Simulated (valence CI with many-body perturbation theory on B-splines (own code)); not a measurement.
Results of a calculation; reference values are marked as such.
Mt⁶⁺: what the settings do

Level of theory: valence CI with perturbative core correlation (CI+MBPT): three valence electrons over a frozen Dirac-Fock core [Rn] 5f14, radial functions for each j: 6 s, 6 p, 5 d, 5 f, 1 g, with the one-electron correlation potential Σ1, the two-electron term Σ2, the three-electron term Σ3, Breit, model QED; selected CI, second order for the rest, scaled by the run's own slope (own B-spline code, finite nucleus).

No measured levels were compared; by estimate terms of the open shell hold to 2 to 4 % of their energy, and close levels can change places; different configurations can be misplaced against each other by 1,000 to 8,000 cm⁻¹. Only levels of the ground parity were solved; by the run's estimate the other parity begins above the list, which can be wrong where configurations are misplaced. The start configuration was taken from a lighter ion of the sequence.

The reference run has the lowest level (6d3/2^3) J=3/2 and an ionisation energy of 80.7811 eV. Its largest variational space holds 3730 state functions.

Levels are named by their leading jj configuration (3d3/2^4 stands for four electrons in 3d with j = 3/2), which in mixed levels can hold well under half, so a name can repeat and another be missing. Letters in brackets count levels of one name in rising energy.

Changed runs:
A. selection threshold (hartree) 2e-08 → 1e-06
B. correlating orbitals by l 3 3 3 3 1 → 5 4 4 4 2
C. hole-hole ladder in Σ2 on → off; highest l with Σ1, explicit Σ2 and valence Breit (higher l get mean screening factors) 3 → 0
D. correlating orbitals by l 3 3 3 3 1 → 2 2 1 1 0; natural orbitals for correlation on → off (bad on purpose)

Excitation energies of the reference run in cm⁻¹, and shifts in cm⁻¹:

```csv
Level,Reference,A,B,C,D
(6d3/2^2 6d5/2) J=5/2 [a],18645,0,+58,-2109,-365
(6d3/2^2 6d5/2) J=3/2,23888,+0.1,-0.5,-2265,+119
(6d3/2^2 6d5/2) J=7/2,26247,0,+17,-2564,+101
(6d3/2^2 6d5/2) J=1/2,27308,0,-18,-2459,+247
(6d3/2^2 6d5/2) J=9/2,28088,0,-24,-2423,+527
(6d3/2^2 6d5/2) J=5/2 [b],42942,-0.1,-54,-3507,+674
(6d3/2 6d5/2^2) J=7/2 [a],45579,0,+29,-4736,+153
(6d3/2 6d5/2^2) J=9/2,48696,0,+22,-4653,+250
(6d3/2 6d5/2^2) J=3/2 [a],51405,+0.1,+10,-6697,+200
(6d3/2 6d5/2^2) J=1/2,51554,+0.1,-1.8,-5781,+204
(6d3/2 6d5/2^2) J=11/2,57251,-0.2,-56,-4705,+1094
(6d3/2 6d5/2^2) J=5/2 [a],58346,-0.2,-53,,+484
Ionisation energy (eV),80.7811,+4.5e-05,+0.0167,-0.8897,-0.0753
```

A blank means that the level has no clear partner in that run.

Run times: 5 timed runs behind this took 62 s to 2 min of wall time each (median 1.9 min), on one thread of Arm Neoverse N1. The hosts were shared with other jobs.
